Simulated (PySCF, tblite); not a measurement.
Isomers of C6H5N2O (doublet state). All values are computed: GFN2-xTB (tblite) harmonic vibrations without scaling, gas phase. The method is semi-empirical: single wavenumbers can be off by several per cent or more. One conformer each. Open shells enter through the occupations alone, without spin polarisation, and single modes of such species can be off by tens of per cent.

Electronic energies: B3LYP/pcH-1 single points on the GFN2-xTB geometries (PySCF, gas phase).

| SMILES | electronic energy, lowest = 0 (kcal/mol) |
| --- | --- |
| [H]/N=[C]\C/C(C=O)=C/C#N | 25.9 |
| C=N[C@@H]1[C]=C[C@@H](C#N)O1 | 54.9 |
| C=N[C@@H]1C=[C][C@@H](C#N)O1 | 54.7 |
| [H]/N=C\[C]1COC=C1C#N | 0.0 |
| N#Cc1cocc1C[NH] | 12.8 |
| [H]/N=C\C1=COC[C]1C#N | 2.0 |

How do GFN2-xTB zero-point energies change the relative energies?

```tsv
SMILES	ZPE (kcal/mol)	of it from modes above 1550 cm⁻¹	electronic (kcal/mol)	with ZPE, lowest = 0 (kcal/mol)	lowest mode (cm⁻¹)	rings
[H]/N=C\[C]1COC=C1C#N	61.1	27.4	0.0	0.0	110	1
[H]/N=C\C1=COC[C]1C#N	61.0	27.5	2.0	2.0	77	1
N#Cc1cocc1C[NH]	60.2	27.3	12.8	11.8	48	1
[H]/N=[C]\C/C(C=O)=C/C#N	58.4	29.9	25.9	23.2	64	0
C=N[C@@H]1C=[C][C@@H](C#N)O1	59.8	29.7	54.7	53.4	48	1
C=N[C@@H]1[C]=C[C@@H](C#N)O1	59.9	29.7	54.9	53.7	51	1
```

The zero-point energies span 2.7 kcal/mol, from `[H]/N=[C]\C/C(C=O)=C/C#N` to `[H]/N=C\[C]1COC=C1C#N`. The order is unchanged.

And how do the electronic energies of GFN2-xTB itself compare?

`[H]/N=C\[C]1COC=C1C#N` 0.0; `[H]/N=C\C1=COC[C]1C#N` 1.3; `N#Cc1cocc1C[NH]` 15.2; `[H]/N=[C]\C/C(C=O)=C/C#N` 38.4; `C=N[C@@H]1C=[C][C@@H](C#N)O1` 53.7; `C=N[C@@H]1[C]=C[C@@H](C#N)O1` 54.6 kcal/mol, lowest = 0. Against the energies above, taken from the same isomer `[H]/N=C\[C]1COC=C1C#N`, the largest difference is 12.5 kcal/mol.

What do entropy and thermal enthalpy add at 298.15 K and 1 bar (rigid rotor, harmonic oscillator, one conformer each)?

| SMILES | point group | symmetry number | S (cal/(mol K)) | H − H(0) (kcal/mol) | ZPE + H − H(0) − TS (kcal/mol) |
| --- | --- | --- | --- | --- | --- |
| [H]/N=C\[C]1COC=C1C#N | Cs | 1 | 90.1 | 5.70 | 39.9 |
| [H]/N=C\C1=COC[C]1C#N | Cs | 1 | 91.4 | 5.79 | 39.6 |
| N#Cc1cocc1C[NH] | Cs | 1 | 91.9 | 5.82 | 38.6 |
| [H]/N=[C]\C/C(C=O)=C/C#N | C1 | 1 | 95.2 | 6.42 | 36.4 |
| C=N[C@@H]1C=[C][C@@H](C#N)O1 | C1 | 1 | 93.0 | 5.89 | 37.9 |
| C=N[C@@H]1[C]=C[C@@H](C#N)O1 | C1 | 1 | 92.1 | 5.83 | 38.2 |

S holds R ln(2S + 1) for the spin.

Wall-clock times with 14 atoms in the input: PySCF (6 runs), 64 s to 2.7 min each. They ran on one thread of various AMD EPYC and Arm Neoverse processors. Each time covers all that its run computed. The hosts were shared, so the times are rough.
